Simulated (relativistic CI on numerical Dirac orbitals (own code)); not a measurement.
# Inner-shell lines of Tc XX

Computed by Dirac-Coulomb-Breit CI, separate exchange-only KLI orbitals for each configuration, QED by a radiative potential, unscaled Slater integrals (own radial code, finite nucleus).

Configurations in the expansion (outside the closed core 1s2 2s2 3s2 3p6): 2p⁶3d⁶, 2p⁵3d⁷, 2p⁵3d⁶4s. Levels of other configurations are missing.

The table holds the strongest lines. The upper levels have an inner-shell vacancy. Auger decay, open to those above the ionisation limit, is not computed, and radiative decays to configurations outside the model are missing too. Absolute energies can be off by a few tenths of a per cent, so close lines can change order. LS names give the leading component, which can be well under half, for lower levels too. Brackets number the levels in order of energy.

```csv
λ (Å),Upper,Lower,A (s⁻¹),gA (s⁻¹)
5.00609,2p⁵3d⁷ ¹D°2 [104],2p⁶3d⁶ ¹D2 [33],8.69e+13,4.34e+14
5.00363,2p⁵3d⁷ ¹I°6 [72],2p⁶3d⁶ ¹I6 [19],4.14e+13,5.38e+14
4.99674,2p⁵3d⁷ ³H°6 [65],2p⁶3d⁶ ³H6 [7],8.23e+13,1.07e+15
4.99674,2p⁵3d⁷ ¹G°4 [63],2p⁶3d⁶ ³H4 [6],7.40e+13,6.66e+14
4.99244,2p⁵3d⁷ ³D°3 [100],2p⁶3d⁶ ³F4 [28],1.06e+14,7.41e+14
4.99184,2p⁵3d⁷ ³D°2 [103],2p⁶3d⁶ ³F3 [30],9.93e+13,4.96e+14
4.99062,2p⁵3d⁷ ³F°4 [81],2p⁶3d⁶ ³G5 [13],7.82e+13,7.04e+14
4.98879,2p⁵3d⁷ ³G°5 [73],2p⁶3d⁶ ³H6 [7],8.68e+13,9.54e+14
4.98802,2p⁵3d⁷ ⁵P°3 [52],2p⁶3d⁶ ⁵D4 [1],9.80e+13,6.86e+14
4.98775,2p⁵3d⁷ ⁵D°2 [59],2p⁶3d⁶ ⁵D3 [2],8.78e+13,4.39e+14
4.98683,2p⁵3d⁷ ¹F°3 [105],2p⁶3d⁶ ¹G4 [32],1.14e+14,7.99e+14
4.98339,2p⁵3d⁷ ¹H°5 [92],2p⁶3d⁶ ¹I6 [19],1.36e+14,1.50e+15
4.98085,2p⁵3d⁷ ³G°4 [84],2p⁶3d⁶ ³H5 [8],1.17e+14,1.05e+15
4.97187,2p⁵3d⁷ ³G°3 [87],2p⁶3d⁶ ³H4 [6],8.89e+13,6.22e+14
4.78814,2p⁵3d⁷ ¹G°4 [138],2p⁶3d⁶ ¹G4 [32],5.01e+13,4.51e+14
4.78693,2p⁵3d⁷ ³G°5 [110],2p⁶3d⁶ ³H6 [7],5.18e+13,5.70e+14
4.78516,2p⁵3d⁷ ¹I°6 [122],2p⁶3d⁶ ¹I6 [19],4.83e+13,6.28e+14
4.78199,2p⁵3d⁷ ³D°3 [140],2p⁶3d⁶ ¹G4 [32],6.19e+13,4.33e+14
4.77339,2p⁵3d⁷ ³G°3 [135],2p⁶3d⁶ ¹G4 [22],7.57e+13,5.30e+14
4.7708,2p⁵3d⁷ ³G°5 [133],2p⁶3d⁶ ¹I6 [19],8.87e+13,9.75e+14
```

Cost: the run behind this needed 1.2 s of wall time on one thread (processor not recorded).
